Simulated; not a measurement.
(Me2In-mu-NHMe)2 (C₆H₂₀In₂N₂). Charge 0, multiplicity 1. Geometry PBE-D4/def2-SVP.

```xyz
30

In    0.305    1.275   -1.082
C     2.339    1.631   -1.798
C    -1.641    2.207   -1.410
N     0.492    0.919    1.153
C    -0.458    1.616    2.029
In    0.301   -1.339    1.003
C     2.328   -2.135    1.179
C    -1.646   -1.849    1.849
N    -0.019   -0.969   -1.215
C    -1.282   -1.433   -1.803
H     3.024    0.884   -1.349
H     2.689    2.644   -1.514
H     2.395    1.542   -2.901
H    -1.624    3.275   -1.118
H    -1.935    2.142   -2.476
H    -2.410    1.689   -0.802
H     1.452    1.153    1.446
H    -1.498    1.369    1.729
H    -0.357    1.326    3.100
H    -0.365    2.725    1.978
H     3.016   -1.534    0.549
H     2.371   -3.189    0.841
H     2.684   -2.092    2.228
H    -1.647   -1.700    2.947
H    -2.427   -1.199    1.406
H    -1.908   -2.905    1.640
H     0.766   -1.387   -1.734
H    -1.408   -2.538   -1.749
H    -1.398   -1.140   -2.872
H    -2.139   -0.987   -1.256
```

In the def2 sets In takes a core potential; there is no spin–orbit coupling. Single mean-field runs in def2-TZVP are fitted with def2-universal-jkfit.

(1) Estimate the orbital energies around the gap (eV) with LDA (SPW92)/def2-TZVP, PBE-D4/def2-TZVP, r2SCAN-D4/def2-TZVP, PBE0-D4/def2-SVP, PBE0-D4/def2-TZVP.

Results:

(1) 
| orbital | LDA (SPW92)/def2-TZVP | PBE-D4/def2-TZVP | r2SCAN-D4/def2-TZVP | PBE0-D4/def2-SVP | PBE0-D4/def2-TZVP |
| --- | --- | --- | --- | --- | --- |
| HOMO−13 | -9.20 | -9.14 | -9.51 | -10.56 | -10.64 |
| HOMO−12 | -9.19 | -9.14 | -9.51 | -10.54 | -10.63 |
| HOMO−11 | -9.16 | -9.11 | -9.48 | -10.52 | -10.61 |
| HOMO−10 | -9.11 | -9.06 | -9.43 | -10.46 | -10.56 |
| HOMO−9 | -9.10 | -9.04 | -9.41 | -10.45 | -10.54 |
| HOMO−8 | -9.09 | -9.04 | -9.41 | -10.45 | -10.54 |
| HOMO−7 | -8.76 | -8.71 | -9.02 | -10.09 | -10.15 |
| HOMO−6 | -8.75 | -8.57 | -8.83 | -9.89 | -9.94 |
| HOMO−5 | -7.10 | -6.97 | -7.26 | -8.26 | -8.35 |
| HOMO−4 | -7.03 | -6.93 | -7.19 | -8.13 | -8.19 |
| HOMO−3 | -6.14 | -5.96 | -6.18 | -7.07 | -7.14 |
| HOMO−2 | -6.10 | -5.92 | -6.15 | -7.03 | -7.10 |
| HOMO−1 | -5.98 | -5.84 | -6.07 | -7.00 | -7.07 |
| HOMO | -5.44 | -5.29 | -5.51 | -6.42 | -6.49 |
| LUMO | -1.04 | -0.86 | -0.45 | 0.42 | -0.09 |
| LUMO+1 | -0.86 | -0.63 | -0.22 | 0.43 | 0.07 |
| LUMO+2 | -0.47 | -0.36 | 0.11 | 0.91 | 0.31 |
| LUMO+3 | -0.38 | -0.22 | 0.35 | 1.32 | 0.45 |
| LUMO+4 | 0.22 | 0.43 | 0.85 | 1.66 | 1.06 |
| LUMO+5 | 0.30 | 0.44 | 0.98 | 1.69 | 1.16 |

Time and hardware: 5 timed runs behind this (inputs of 30 atoms) took 15 to 19 s of wall time each (median 18 s), on one NVIDIA H100 GPU, with 2 threads of AMD EPYC 7R13. For example: PBE0-D4/def2-TZVP single point, 17 s; PBE-D4/def2-TZVP single point, 18 s; PBE0-D4/def2-SVP single point, 19 s; r2SCAN-D4/def2-TZVP single point, 19 s. Launch command: `dft run in.yaml --threads 2 --pin off --events-out ev --progress --plain --max-ram 32768MiB --backend cuda --devices 0, --max-vram 18GiB`. This isn't a like-for-like benchmark. The hosts and some GPUs were shared with other jobs. The program was a development build.
